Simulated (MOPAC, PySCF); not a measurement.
C3H9GaO3, SMILES `[Ga]([O]C)([O]C)[O]C`, neutral singlet in the gas phase. 

Cartesian coordinates (Å):
SMILES: C[O][Ga]([O]C)[O]C
```xyz
16

C      2.6191    -1.0491    -0.3262
O      1.2319    -1.2781    -0.1947
Ga    -0.0005     0.0006    -0.2120
O     -1.7172    -0.4193    -0.0351
C     -2.2015    -1.7363     0.1243
O      0.4837     1.6984    -0.4057
C     -0.4175     2.7852    -0.4348
H      2.8772     0.0183    -0.4502
H      3.0109    -1.5962    -1.2030
H      3.1509    -1.4243     0.5672
H     -2.7597    -1.8213     1.0744
H     -2.8986    -1.9848    -0.6966
H     -1.4020    -2.4992     0.1319
H     -1.4734     2.4822    -0.3140
H     -0.3281     3.3254    -1.3949
H     -0.1753     3.4984     0.3740
```
Charge 0, spin multiplicity 1.

All levels are single points at this geometry (B3LYP-D3(BJ)/def2-SVP); Pople sets use spherical d functions. Orbital energies aren't observables, and empty levels follow the basis.

PBE-D3(BJ)/def2-TZVP in PySCF gives HOMO (eV) = -6.23.

Q: Estimate the HOMO (eV) from each of these levels: ωB97X-D3(BJ)/def2-TZVP in PySCF; B3LYP/6-311+G** (LANL2DZ on Ga) in PySCF; B3LYP/6-31G* in PySCF; B3LYP/LANL2DZ in PySCF; HF/3-21G in PySCF; HF/STO-3G in PySCF; PM3 in MOPAC; PM6 in MOPAC.

A: 
| level | HOMO (eV) |
|---|---|
| ωB97X-D3(BJ)/def2-TZVP in PySCF | -10.34 |
| B3LYP/6-311+G** (LANL2DZ on Ga) in PySCF | -7.62 |
| B3LYP/6-31G* in PySCF | -7.31 |
| B3LYP/LANL2DZ in PySCF | -7.33 |
| HF/3-21G in PySCF | -11.24 |
| HF/STO-3G in PySCF | -7.90 |
| PM3 in MOPAC | -10.19 |
| PM6 in MOPAC | -10.47 |
